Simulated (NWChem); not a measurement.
```
          SMILES  formula  geometry optimised at
-  -------------  -------  ---------------------
A     Br[SiH2]Br  SiH2Br2          PBE0/def2-SVP
B       BrC(Br)C  C2H4Br2          PBE0/def2-SVP
C     C[SiH](C)C  C3H10Si          PBE0/def2-SVP
D  ClC(Br)(Br)Br   CBr3Cl          PBE0/def2-SVP
```

Task: Rank by dipole moment, lowest first, as NWChem gives it at r2SCAN/def2-TZVPD.

Result: D (0.02 D), C (0.60 D), A (1.05 D), B (2.03 D)
